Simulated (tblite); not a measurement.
Species: C6H10O.
SMILES with atom numbers: `[CH2:1]=[CH:2]/[CH:3]=[CH:4]\[O:5][CH2:6][CH3:7]` (hydrogens: H8, H9 on C1; H10 on C2; H11 on C3; H12 on C4; H13, H14 on C6; H15, H16, H17 on C7)

The geometry is computed with GFN2-xTB (gas phase).

Question: Give the optimised bond lengths and angles.

Answer: 
| bond | length (pm) |
| --- | --- |
| C1=C2 | 132.9 |
| C2–C3 | 144.2 |
| C3=C4 | 133.8 |
| C4–O5 | 135.5 |
| O5–C6 | 141.3 |
| C6–C7 | 152.0 |
| C1–H8 | 107.6 |
| C1–H9 | 107.8 |
| C2–H10 | 108.1 |
| C3–H11 | 108.0 |
| C4–H12 | 108.6 |
| C6–H13, C6–H14 | 110.0 |
| C7–H15, C7–H16, C7–H17 | 108.6 |

Bonds in one row agree within 1 pm and their mean is given. A selection of angles:
| angle | degrees |
| --- | --- |
| C2–C1–H8 | 121.9 |
| C2–C1–H9 | 121.6 |
| H8–C1–H9 | 116.5 |
| C1–C2–C3 | 124.0 |
| C1–C2–H10 | 120.6 |
| C3–C2–H10 | 115.3 |
| C2–C3–C4 | 123.7 |
| C2–C3–H11 | 117.9 |
| C4–C3–H11 | 118.4 |
| C3–C4–O5 | 122.6 |
| C3–C4–H12 | 121.3 |
| O5–C4–H12 | 116.1 |
| C4–O5–C6 | 116.4 |
| O5–C6–C7 | 108.2 |
| O5–C6–H13 | 109.7 |
| C7–C6–H13 | 110.2 |
| H13–C6–H14 | 108.2 |
| C6–C7–H15 | 109.9 |
| H15–C7–H16 | 108.6 |

Torsions: C1–C2–C3–C4 180° (antiperiplanar); C2–C3–C4–O5 -1° (synperiplanar); C3–C4–O5–C6 175° (antiperiplanar); C4–O5–C6–C7 173° (antiperiplanar). The mirror-image conformer, all signs reversed, is as good.

The C–O distances run from 1.355 Å (C4–O5, drawn single) to 1.413 Å (O5–C6, drawn single), a spread of 0.058 Å. O5 (ether oxygen) is bent (angle 116.4°). The 4 C–C bonds span 1.329 Å (C1=C2, drawn double) to 1.520 Å (C6–C7, drawn single), a spread of 0.191 Å. Of the pairs four or more bonds apart, O5···H10 is among the closest relative to their van der Waals radii: 2.51 Å, 92 % of the sum of Bondi's values.

Its GFN2-xTB frequencies are all real (lowest 35 cm⁻¹). One conformer, not necessarily the lowest.
